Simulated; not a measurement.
Correlation energies from several functionals, in hartree. Species: Kr [Kr]; Rf2+ [Rn] 5f14 7s2; Ac+ [Rn] 7s2. Method: non-relativistic Kohn-Sham, LDA (Slater exchange, Perdew-Wang correlation), spin-polarised, spherical densities, point nucleus; computed with a radial shooting solver on a logarithmic mesh with Libxc functionals. Every spin shell is full or empty, so the densities are truly spherical. Functionals are evaluated on that one density, not self-consistently.

| functional | Kr | Rf2+ | Ac+ |
|---|---|---|---|
| PW92 | -3.2683 | -11.119 | -9.2526 |
| VWN5 | -3.2829 | -11.162 | -9.2888 |
| PZ | -3.2664 | -11.134 | -9.2642 |
| Chachiyo | -3.2207 | -11.010 | -9.1554 |
| PBE | -1.7625 | -6.6918 | -5.4619 |
| PBEsol | -2.0131 | -7.4482 | -6.1117 |
| LYP | -1.7497 | -5.7082 | -4.7862 |
| P86 | -2.0046 | -7.4923 | -6.1489 |
| OP (B88) | -1.6891 | -5.6239 | -4.6909 |
| TPSS | -1.7660 | -6.6892 | -5.4600 |
| revTPSS | -1.7933 | -6.7366 | -5.5072 |
| SCAN | -1.7599 | -6.7694 | -5.5129 |
| r2SCAN | -1.7741 | -6.7722 | -5.5333 |
| B95 | -2.1110 | -8.3985 | -6.8207 |
| Tao-Mo | -1.6838 | -6.5746 | -5.3448 |

Run times: 3 timed runs behind this took 0.19 to 0.39 s of wall time each, on one thread (processor not recorded).
